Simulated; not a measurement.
Gas-phase electronic energies from the program, PBE0-D4/def2-TZVP geometries. CCSD(T)/CBS is the MP2 limit (def2-TZVPP, def2-QZVPP) plus CCSD(T) − MP2 in def2-TZVPP, frozen cores. This one scheme is used for every species. DFT in def2-TZVPP. One conformer a species, not always the lowest.

`F[SiH2][SiH](Cl)Cl` + `OC(F)(F)F` → `FC(F)(F)O[SiH](Cl)Cl` + `F[SiH3]`  (cleavage of the Si–Si bond)

Is it downhill or uphill in electronic energy at CCSD(T)/CBS, and by how much? (Estimate.)

Computed: Downhill: ΔE = -24.9 kcal/mol.

What do these levels give: PBE-D4, r2SCAN-D4, ωB97M-V, B2PLYP, MP2/def2-TZVPP, CCSD(T)/def2-TZVPP? (An estimate is asked.)

Computed: PBE-D4 -18.5, r2SCAN-D4 -23.7, ωB97M-V -25.7, B2PLYP -25.2, MP2/def2-TZVPP -26.9, CCSD(T)/def2-TZVPP -25.4 kcal/mol.

Largest T1 diagnostic among the species: 0.011.

In def2-TZVPP, CCSD(T) changes the Hartree–Fock value by +3.1 kcal/mol (the triples alone add +0.4 kcal/mol) and MP2 changes it by +1.6 kcal/mol. From PBE to PBE0 (25 % exact exchange), in def2-TZVPP and without D4, ΔE moves by −1.9 kcal/mol.

Wall-clock times of runs on species here: PBE0-D4/def2-TZVP vibrational analysis (3 runs), 7.5 to 92 s each. They ran on 2 to 4 threads of Intel Xeon at 2.6 GHz (where recorded). Some shared hosts; development build.
